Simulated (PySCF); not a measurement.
H₂Al₂Br₄, singlet, geometry from GFN2-xTB (such geometries of metal compounds can be far from the true shape).

Here is a job for PySCF.
```python
from pyscf import gto, scf, dft

mol = gto.Mole()
mol.atom = '''
    Al    1.338832   -0.003249    0.005121
    Al   -1.338832    0.003249   -0.005121
    H     0.002894    1.187589   -0.003176
    Br    2.184071    0.000194    2.062683
    Br    2.199759   -0.010831   -2.045915
    H    -0.002894   -1.187589    0.003176
    Br   -2.199759    0.010831    2.045915
    Br   -2.184071   -0.000194   -2.062683
'''
mol.basis = 'sto-3g'
mol.charge = 0
mol.spin = 0
mol.verbose = 4
mol.build()

mf = dft.RKS(mol)
mf.xc = 'r2scan'
mf = mf.density_fit(auxbasis='def2-universal-jkfit')
mf.kernel()
```

**Question.** Give the dipole moment at the level DF-R2SCAN/STO-3G run with PySCF.

**Answer.** 0.00 D

**Question.** Estimate the Mulliken (on the basis functions themselves) charges in atom order that DF-R2SCAN/STO-3G returns for this input.

**Answer.** Al1 0.76, Al2 0.76, H3 -0.25, Br4 -0.26, Br5 -0.26, H6 -0.25, Br7 -0.26, Br8 -0.26

**Question.** Predict the HOMO energy from DF-R2SCAN/STO-3G.

**Answer.** -4.53 eV

**Question.** Predict the nuclear repulsion energy from DF-R2SCAN/STO-3G.

**Answer.** 1590.6772 Eh

**Question.** Roughly what does it cost on one core?

**Answer.** about 13 core-seconds (a rough figure).
